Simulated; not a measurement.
Bond length: PBE against PBE0 for 8 species with C–C bonds (Å; each level at its own relaxed geometries; where no basis is named, def2-TZVP; DFT functionals carry a dispersion term only where D3 is named).

```
species                                                   quantity    PBE   PBE0  PBE − PBE0
---------------------------------------------------  -------------  -----  -----  ----------
C2H3FSi2, F[SiH2]C1=[Si]=C1 (Cs), singlet            mean C–C bond  1.353  1.344      +0.008
C3H8Si2, C1C[Si][SiH2]C1 (C1), singlet               mean C–C bond  1.541  1.531      +0.009
C2H9ClSi2 (SMILES C[C@@H]([SiH3])[SiH2]Cl), singlet  mean C–C bond  1.544  1.536      +0.009
C4H12Si (SMILES CC[SiH](C)C), singlet                mean C–C bond  1.536  1.526      +0.009
C2H6OSi2 (SMILES C1=C[SiH2][SiH2]O1), singlet        mean C–C bond  1.352  1.341      +0.011
C3H8Ga2, [CH2]1[CH2][GaH][CH2][GaH]1 (C1), singlet   mean C–C bond  1.546  1.540      +0.007
C3H9Ga (SMILES CC[CH2][GaH2]), singlet               mean C–C bond  1.531  1.522      +0.009
C2H6Ge2 (SMILES [GeH3][GeH]1[CH]=[CH]1), singlet     mean C–C bond  1.325  1.316      +0.009
```

Over these rows PBE lies above PBE0 in 8 and below it in 0. Mean signed difference +0.009 Å (median +0.009), mean absolute 0.009 Å. Range: +0.007 (C3H8Ga2, [CH2]1[CH2][GaH][CH2][GaH]1 (C1), singlet) to +0.011 (C2H6OSi2 (SMILES C1=C[SiH2][SiH2]O1), singlet); nearest: C3H8Ga2, [CH2]1[CH2][GaH][CH2][GaH]1 (C1), singlet.

PBE0 is itself an approximate functional, so these are differences between two approximations. How the rows were picked: each rests on the lowest structure that PBE0 found for a species, here main-group singlets alone whose bonds of this kind lie within 0.06 Å of each other, and only if it has the bonds drawn (isomer and cluster sets apart). 67 such values of this class stand on points that pass the checks (modes over 15 cm⁻¹, clear bonding, no singlet with degenerate open orbitals and, where defined, T1 under 0.022 for singlets or 0.03 for open shells and <S²> within 0.1 of the pure value); species with a large T1 in CCSD(T) are not taken. For 66 of them PBE reaches like points (same bonds, angles within 12°, torsions within 30°, angle sums at three-coordinate atoms within 8°) that pass too; the other 1 are left out, so the spread may be understated. These 8, one a species, are a random draw from those not tabulated elsewhere. Differences are taken before rounding.
